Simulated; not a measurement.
Geometry (Å), basis def2-SVPD:
```xyz
4

W      0.18774     0.02195     0.25092
O      1.39462    -0.81432    -0.57027
O     -0.69629    -1.18118     1.02629
Cl    -1.14586     0.84352    -1.30684
```

Output of a run of the program:

```
WARN dft: RAYON_NUM_THREADS=1 ignored (pool sized by the plan → 1); use --threads N
Functional definition: HF
integrals: 0.15 GiB planned
1007 factors; integrals over basis functions are off by at most 8.0e-4 eV
mean field: 0.39 GiB planned
mean field evaluation 1: about -18349.0399 eV, gradient 9.9e1 eV
mean field evaluation 2: about -18349.3728 eV, gradient 9.9e1 eV
mean field evaluation 4: about -18369.3286 eV, gradient 7.7e0 eV
mean field evaluation 8: about -18369.5621 eV, gradient 1.1e0 eV
mean field evaluation 16: about -18369.5754 eV, gradient 4.4e-5 eV
mean field evaluation 32: about -18352.3495 eV, gradient 4.8e1 eV
mean field evaluation 64: about -18361.1537 eV, gradient 5.1e-1 eV
mean field evaluation 96: about -18358.9030 eV, gradient 1.1e0 eV
mean field evaluation 128: about -18361.7664 eV, gradient 1.8e1 eV
mean field evaluation 160: about -18352.1156 eV, gradient 4.9e1 eV
mean field evaluation 192: about -18355.8555 eV, gradient 1.4e1 eV
mean field -18369.57543874 eV, -675.0694460282 hartree, gradient 2.9e-6 eV, S^2 0.000000; 0 other end points of the search recorded, 0 dependent functions left out; unrestricted orbitals would lower it
11 core orbitals not correlated
reference -18369.57543874 eV, -675.0694460282 hartree; 12, 12 occupied and 85, 85 virtual orbitals, 1007 factors
densities: 0.63 GiB planned
second order -22.14356819 eV of doubles, -0.00000000 eV of singles
coupled cluster: 0.45 GiB planned
cycle   1  -18.30210133 eV  change     3.8e0 eV  update   3.3e-1
cycle   2  -20.11201762 eV  change    -1.8e0 eV  update   2.3e-1
cycle   3  -20.36193605 eV  change   -2.5e-1 eV  update   4.1e-2
cycle   4  -20.36065239 eV  change    1.3e-3 eV  update   2.0e-2
cycle   5  -20.35284881 eV  change    7.8e-3 eV  update   7.0e-3
cycle   6  -20.36644224 eV  change   -1.4e-2 eV  update   3.5e-3
cycle   7  -20.36105137 eV  change    5.4e-3 eV  update   1.9e-3
cycle   8  -20.35952692 eV  change    1.5e-3 eV  update   8.2e-4
cycle   9  -20.36039823 eV  change   -8.7e-4 eV  update   4.3e-4
cycle  10  -20.36033289 eV  change    6.5e-5 eV  update   2.2e-4
cycle  11  -20.36022901 eV  change    1.0e-4 eV  update   1.1e-4
cycle  12  -20.36021264 eV  change    1.6e-5 eV  update   5.2e-5
cycle  13  -20.36030783 eV  change   -9.5e-5 eV  update   2.1e-5
cycle  14  -20.36027819 eV  change    3.0e-5 eV  update   9.2e-6
cycle  15  -20.36028353 eV  change   -5.3e-6 eV  update   6.2e-6
cycle  16  -20.36029211 eV  change   -8.6e-6 eV  update   2.2e-6
perturbative correction -1.30627403 eV, -0.0480046852 hartree
the calculation of the forces begins
Total energy: -18391.24200488 eV, -675.8656776476 hartree
Atom 0 at     0.187744     0.021947     0.250920 Å, force     0.123179     1.653358     0.541234 eV/Å
Atom 1 at     1.394615    -0.814315    -0.570265 Å, force     0.979923    -0.771528    -0.706382 eV/Å
Atom 2 at    -0.696294    -1.181175     1.026286 Å, force    -0.735170    -1.072449     0.603207 eV/Å
Atom 3 at    -1.145860     0.843520    -1.306839 Å, force    -0.367932     0.190619    -0.438058 eV/Å
Dipole moment:     0.222547     0.738967     0.461258 e Å
```

Q: Write an input that produces this run.

A: Several could match; the one computed here: 
Input:
```yaml
crystal:
  periodic: [false, false, false]
  atoms:
    - {symbol: W, position_ang: [0.18774383, 0.02194714, 0.25092013]}
    - {symbol: O, position_ang: [1.39461519, -0.81431537, -0.57026527]}
    - {symbol: O, position_ang: [-0.69629403, -1.18117543, 1.02628591]}
    - {symbol: Cl, position_ang: [-1.14585957, 0.84351987, -1.30683853]}
basis:
  gaussian:
    orbitals: def2-SVPD
total_charge: 1
magnetization: {spin_polarized: false}
correlation: {method: ccsd_t, electrons: outside_noble_gas}
output: {forces: true}
```
